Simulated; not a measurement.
The numbers below are computed, except where a source is named.
Species: Md28+. Configuration: [Xe] 4f14 5d5 (the NIST ground configuration). Level of theory: scalar-relativistic Kohn-Sham, PBEsol, spin-polarised, spherical densities, finite nucleus; open shells are filled with parallel spins first (spin-orbit coupling, left out, can overturn this in heavy ions); Fermi nuclear charge, rms radius 5.89 fm (estimated from 0.836 A^(1/3) + 0.57 fm) (a radial shooting solver on a logarithmic mesh with Libxc functionals).

Unscreened Slater integrals over Kohn-Sham orbitals (eV). They are taken over the spin-up orbitals. Empty in this configuration: 6s.

integral,value
"F0(5d,5d)",38.001
"F2(5d,5d)",20.183
"F4(5d,5d)",13.988
"F0(5d,5p)",39.479
"F2(5d,5p)",20.918
"G1(5d,5p)",26.359
"G3(5d,5p)",16.834
"F0(5d,5s)",41.080
"G2(5d,5s)",18.926
"F0(5d,4f)",47.350
"F2(5d,4f)",14.340
"F4(5d,4f)",7.2803
"G1(5d,4f)",4.0689
"G3(5d,4f)",4.4050
"G5(5d,4f)",3.7427
"F0(5d,6s)",30.120
"G2(5d,6s)",5.0499
"F0(5p,5p)",41.234
"F2(5p,5p)",22.224
"F0(5p,5s)",43.162
"G1(5p,5s)",28.278
"F0(5p,4f)",50.431
"F2(5p,4f)",16.462
"G2(5p,4f)",4.9021
"G4(5p,4f)",4.6296
"F0(5p,6s)",30.739
"G1(5p,6s)",3.4173
"F0(5s,5s)",45.561
"F0(5s,4f)",54.622
"G3(5s,4f)",6.3260
"F0(5s,6s)",31.437
"G0(5s,6s)",2.1963
"F0(4f,4f)",83.700
"F2(4f,4f)",43.832
"F4(4f,4f)",28.471
"F6(4f,4f)",20.786
"F0(4f,6s)",34.549
"G3(4f,6s)",1.7672
"F0(6s,6s)",26.487

Derived for the open shells (J is the average intra-shell exchange parameter used in DFT+U). 5d: Racah B = F2/49 - 5 F4/441 = 0.2533 eV, C = 35 F4/441 = 1.110 eV, C/B = 4.38, F4/F2 = 0.693, J = (F2 + F4)/14 = 2.441 eV.

Run time: the run behind this took 0.27 s on one thread (processor not recorded).
